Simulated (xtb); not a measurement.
The xtb input for the N-methylacetamidyl radical in an excited quartet state (three unpaired electrons; the ground state is a doublet), as a single point at a geometry not relaxed for the quartet:
```
$ xtb mol.xyz --gfn 2 --chrg 0 --uhf 3 --json

# file mol.xyz
11

C      1.94992497     0.12508744     0.17086557
N      0.61912126    -0.05539129     0.57973549
C     -0.48555489    -0.01749503    -0.11971086
C     -1.77260668    -0.24873448     0.61384583
O     -0.39588964     0.20469054    -1.33445799
H      2.12504463     1.12465054    -0.24197098
H      2.55930344     0.02011811     1.07335098
H      2.27051039    -0.63986252    -0.54495631
H     -2.28928377    -1.09871150     0.17332625
H     -2.41003435     0.62605013     0.50376354
H     -1.57285235    -0.43517756     1.66399865
```

Question: What is the computed partial charges in atom order (GFN2-xTB (xtb 6.7.1))?

Answer: C1 -0.03, N2 -0.12, C3 0.14, C4 -0.11, O5 -0.33, H6 0.10, H7 0.09, H8 0.11, H9 0.05, H10 0.05, H11 0.05

Question: Give the total energy at the level GFN2-xTB.

Answer: -16.1828 Eh

Question: Give the dipole moment at the level GFN2-xTB.

Answer: 3.31 D
